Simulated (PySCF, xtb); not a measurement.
C₄H₈BN, SMILES CC1=CCB1N.

GFN2-xTB in xtb at its own geometry gives an orbital gap of 4.12 eV and a dipole moment of 2.17 D.

Coordinates come from a B3LYP-D3(BJ)/def2-SVP optimisation. This is a generated structure with no PubChem entry under its InChIKey; it may be hypothetical. Other conformers were not sampled.

### Question
What does PBE/def2-TZVP (PySCF) give? (An estimate is asked for; the answer gives what the named calculation found.)

### Answer
gap 4.65 eV (levels -5.73 and -1.08 eV), dipole 1.66 D.
